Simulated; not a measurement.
Db13+, 92 electrons, occupied as [Rn] 5f6 (the NIST ground configuration). Method: Dirac Kohn-Sham, PBE, spin-unpolarised, spherical densities, point nucleus; open shells are shared between the two j in proportion to 2j + 1; computed with a radial shooting solver on a logarithmic mesh with Libxc functionals.

Spin-orbit splittings of the eigenvalues, e(l+1/2) - e(l-1/2), with zeta = 2 splitting/(2l+1) and mean radii in bohr:

| shell | occ. | splitting (eV) | zeta (eV) | <r> j=l-1/2 | <r> j=l+1/2 |
|---|---|---|---|---|---|
| 2p | 6 | 7592 | 5061 | 0.03589 | 0.04810 |
| 3p | 6 | 1809 | 1206 | 0.1111 | 0.1328 |
| 3d | 10 | 331.7 | 132.7 | 0.1136 | 0.1197 |
| 4p | 6 | 503.0 | 335.3 | 0.2528 | 0.2934 |
| 4d | 10 | 86.14 | 34.46 | 0.2858 | 0.2970 |
| 4f | 14 | 24.67 | 7.049 | 0.2774 | 0.2827 |
| 5p | 6 | 139.9 | 93.25 | 0.5231 | 0.6010 |
| 5d | 10 | 21.30 | 8.521 | 0.6387 | 0.6616 |
| 5f | 6 | 4.557 | 1.302 | 0.7590 | 0.7714 |
| 6p | 6 | 37.07 | 24.71 | 1.051 | 1.193 |
| 6d | 0 | 5.287 | 2.115 | 1.340 | 1.378 |

Cost: the calculation behind this took 0.24 s (wall time) on one thread (processor not recorded).
